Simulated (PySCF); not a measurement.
## Levels of Md⁸⁸⁺ from EOM-EA-GCCSD

Reference: closed-shell Md⁸⁹⁺, [Ne] 3s2; one electron is added. Calculated with PySCF 2.14, two-component X2C-1e with screened spin-orbit coupling, an uncontracted even-tempered set (16 s from 14 bohr⁻², ratio 2.6; 15 p from 19 bohr⁻², ratio 2.6; 6 d from 19 bohr⁻², ratio 2.8; 4 f from 250 bohr⁻², ratio 2.8); frozen 1s2; the 48 highest virtual spinors dropped; of the others 50 kept and the rest restored at second order. No Breit or QED terms. Binding energies in eV.

```tsv
level	Koopmans	second order	EOM-CCSD
3p1/2	14802.8	14803.7	14802.7
3p3/2	13075.1	13077.8	13078.0
3d3/2	12738.5	12752.4	12713.2
3d5/2	12396.7	12394.4	12396.6
```

In EOM-CCSD the overlap with the one-orbital guess is low for 3d3/2 (weight 0.62). That can mean mixing with two-particle, one-hole states, where second order and EOM-CCSD lose accuracy, or only a rotation among the degenerate components of the shell; the terms of those configurations are not listed.

For comparison, the ionisation energy of Md⁸⁸⁺ is 14800 ± 300 eV (theoretical estimate listed by NIST; NIST Atomic Spectra Database, ionization energies).

Only part of the computed levels is shown.
